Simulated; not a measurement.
Reactions of CH₉NSi₃, SMILES `N[SiH]1[SiH2]C1[SiH3]`.

Program: an electronic-structure code. Geometries: PBE0-D4/def2-TZVP. ΔE: electronic, gas phase. CCSD(T)/CBS is the MP2 limit (def2-TZVPP, def2-QZVPP) plus CCSD(T) − MP2 in def2-TZVPP, frozen cores. This one scheme is used for every species. DFT in def2-TZVPP. For Se outer-core shells are correlated without core-valence functions, which leaves a few kJ/mol of doubt a bond. Scalar relativity is left out up to krypton. Each species was taken in one conformer, which may not be the lowest.

| reaction | CCSD(T)/CBS(def2) (eV) |
| --- | --- |
| `N[Si@@H]1[SiH2][C@H]1[SiH3]` + `OBF` → `OB(F)[SiH3]` + `N[SiH]1C[SiH2]1` | ? |
| `N[Si@@H]1[SiH2][C@H]1[SiH3]` + `[F][AlH][SH]` → `[F][AlH][S][SiH3]` + `N[SiH]1C[SiH2]1` | ? |
| `N[Si@@H]1[SiH2][C@H]1[SiH3]` + `N[SiH2][SiH2]Cl` → `[SiH3]N[SiH2][SiH2]Cl` + `N[SiH]1C[SiH2]1` | -0.25 |
| `N[Si@@H]1[SiH2][C@H]1[SiH3]` + `OC(F)[SeH]` → `OC(F)([SiH3])[SeH]` + `N[SiH]1C[SiH2]1` | 0.61 |
| `N[Si@@H]1[SiH2][C@H]1[SiH3]` + `N[Si](N)(O)O` → `N[Si](N)(O)O[SiH3]` + `N[SiH]1C[SiH2]1` | -0.79 |
| `N[Si@@H]1[SiH2][C@H]1[SiH3]` + `CS[SiH2]O` → `CS[SiH2]O[SiH3]` + `N[SiH]1C[SiH2]1` | -0.77 |

Question: Fill in the missing values. (An estimate is asked.)

Answer: Computed: `N[Si@@H]1[SiH2][C@H]1[SiH3]` + `OBF` → `OB(F)[SiH3]` + `N[SiH]1C[SiH2]1`: +0.59 eV; `N[Si@@H]1[SiH2][C@H]1[SiH3]` + `[F][AlH][SH]` → `[F][AlH][S][SiH3]` + `N[SiH]1C[SiH2]1`: -0.32 eV.

Largest T1 diagnostic: 0.014, for `OB(F)[SiH3]`.

Wall-clock times of runs on species here (5 to 14 atoms): PBE0-D4/def2-TZVPP single point (14 runs), 1.1 to 12 s each on 2 to 4 threads, plus one NVIDIA H100 GPU for one of the runs; CCSD(T)/def2-QZVPP single point (2 runs), 80 s to 4.3 min each on 2 threads. They ran on various AMD EPYC, Arm Neoverse and Intel Xeon processors (where recorded). Some hosts and some GPUs were shared, and the program was a development build.
